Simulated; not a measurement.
Results of a calculation; reference values are marked as such.
Question: Lr IV, configuration [Rn] 5f13.5 7p0.5 (fractional occupations, a model configuration). Level of theory: Dirac Kohn-Sham, PBE, spin-unpolarised, spherical densities, point nucleus; open shells are shared between the two j in proportion to 2j + 1 (a radial shooting solver on a logarithmic mesh with Libxc functionals). Some entries of the table are withheld. Estimate them.

orbital      occ.  eigenvalue (eV)  <r> (bohr)  <1/r> (bohr^-1)
1s1/2           2        -153878.6     0.01138            154.8
2s1/2           2        -30083.50     0.04689            40.21
2p1/2           2        -29084.07     0.03730            39.97
2p3/2           4        -22237.78     0.04918            26.01
3s1/2           2        -7876.250      0.1231            14.34
3p1/2           2        -7427.537      0.1149            14.19
3p3/2           4        -5803.597      0.1361            10.47
3d3/2           4        -5137.184      0.1165            10.38
3d5/2           6        -4833.763      0.1225            9.734
4s1/2           2        -2154.850      0.2651            6.131
4p1/2           2        -1947.290         (1)            6.000
4p3/2           4        -1500.596         (2)            4.732
4d3/2           4        -1185.094      0.2947            4.561
4d5/2           6        -1107.511      0.3059            4.334
4f5/2           6        -691.8210      0.2873            4.103
4f7/2           8        -669.8937      0.2926            4.018
5s1/2           2        -527.4476      0.5350            2.793
5p1/2           2        -440.7250      0.5498            2.673
5p3/2           4        -322.0540      0.6328            2.183
5d3/2           4        -198.1925      0.6863            1.965
5d5/2           6        -180.8575      0.7140            1.872
6s1/2           2        -100.3630       1.165            1.168
6p1/2           2         -73.7454       1.284            1.044
6p3/2           4         -54.4034       1.538           0.8386
5f5/2     5.78571         -43.1139      0.9556            1.386
5f7/2     7.71429         -40.3865      0.9850            1.344
7p1/2    0.166667         -21.2305         (3)           0.3933
7p3/2    0.333333         -18.2809         (4)           0.3409

Answer: 
(1) 4p1/2 <r> (bohr): 0.2619
(2) 4p3/2 <r> (bohr): 0.3018
(3) 7p1/2 <r> (bohr): 3.216
(4) 7p3/2 <r> (bohr): 3.690

Timing: the calculation behind this took 0.35 s on one thread (processor not recorded).
